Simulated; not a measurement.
Reactions of `[CH3][InH][CH2]F`.

Calculated with an electronic-structure code (gas phase, PBE0-D4/def2-TZVP geometries, no zero-point term in ΔE). CBS: MP2 limit from def2 TZ/QZ plus the TZ coupled-cluster correction, frozen cores. This one scheme is used for every species. Double bonds are as drawn, so ΔE can hold a change between cis and trans. DFT in def2-TZVPP. def2 core potentials past Kr. For Br, I, In outer-core shells are correlated without core-valence functions, which leaves a few kJ/mol of doubt a bond. Scalar relativity is left out up to krypton. One conformer a species, not always the lowest. Close contacts that the SMILES don't draw, and that count in the energies: Br···In 3.07 Å in `[CH3][InH][CH2]Br`; Cl···Al 2.50 Å in `[CH3][Al]([CH3])[CH2]Cl`.

```json
{"reaction": "`[CH3][InH][CH2]F` + HBr → `[CH3][InH][CH2]Br` + H–F", "CCSD(T)/CBS(def2) (kcal/mol)": "?"}
{"reaction": "`[CH3][InH][CH2]F` → `C[CH2][InH][F]`", "CCSD(T)/CBS(def2) (kcal/mol)": "-39.9"}
{"reaction": "`[CH3][InH][CH2]F` + H–F → `F[CH2][InH][F]` + CH₄", "CCSD(T)/CBS(def2) (kcal/mol)": "-24.4"}
{"reaction": "`[CH3][InH][CH2]F` + HCl → `[CH3][InH][CH2]Cl` + H–F", "CCSD(T)/CBS(def2) (kcal/mol)": "?"}
{"reaction": "`[CH3][InH][CH2]F` + `[CH3][Al]([CH3])[CH2]Cl` → `[CH3][InH][CH2]Cl` + `[CH3][Al]([CH3])[CH2]F`", "CCSD(T)/CBS(def2) (kcal/mol)": "2.9"}
{"reaction": "`[CH3][InH][CH2]F` + `N/C(F)=C/[SiH3]` → `F[CH2][InH][SiH3]` + `C/C=C(\\N)F`", "CCSD(T)/CBS(def2) (kcal/mol)": "1.4"}
{"reaction": "`[CH3][InH][CH2]F` + `BC[SiH2]S` → `[CH3][InH][SH]` + `BC[SiH2]CF`", "CCSD(T)/CBS(def2) (kcal/mol)": "-15.9"}
{"reaction": "`[CH3][InH][CH2]F` + `N[SiH](F)S` → `F[CH2][InH][F]` + `C[SiH](N)S`", "CCSD(T)/CBS(def2) (kcal/mol)": "?"}
{"reaction": "`[CH3][InH][CH2]F` + HI → `F[CH2][InH][I]` + CH₄", "CCSD(T)/CBS(def2) (kcal/mol)": "-45.5"}
{"reaction": "`[CH3][InH][CH2]F` + SiH₄ → `F[CH2][InH][SiH3]` + CH₄", "CCSD(T)/CBS(def2) (kcal/mol)": "-12.3"}
```

Problem. Fill in the missing values. (Best estimate.)

Solution. The calculation gave: `[CH3][InH][CH2]F` + HBr → `[CH3][InH][CH2]Br` + H–F: -17.2 kcal/mol; `[CH3][InH][CH2]F` + HCl → `[CH3][InH][CH2]Cl` + H–F: -12.5 kcal/mol; `[CH3][InH][CH2]F` + `N[SiH](F)S` → `F[CH2][InH][F]` + `C[SiH](N)S`: +12.8 kcal/mol.

Largest T1 diagnostic: 0.015, for `F[CH2][InH][F]`.

Wall times of runs on species here (2 to 13 atoms): PBE0-D4/def2-TZVPP single point (22 runs), 0.15 to 4.7 s each; PBE0-D4/def2-TZVP relaxation (22 runs), 0.65 s to 1.7 min each; CCSD(T)/def2-TZVPP single point (22 runs), 0.25 s to 8.1 min each; PBE0-D4/def2-TZVP vibrational analysis (15 runs), 1.2 s to 3.4 min each. They ran on 2 to 4 threads of various AMD EPYC, Arm Neoverse and Intel Xeon processors (where recorded). Some hosts were shared with other jobs. The program was a development build.
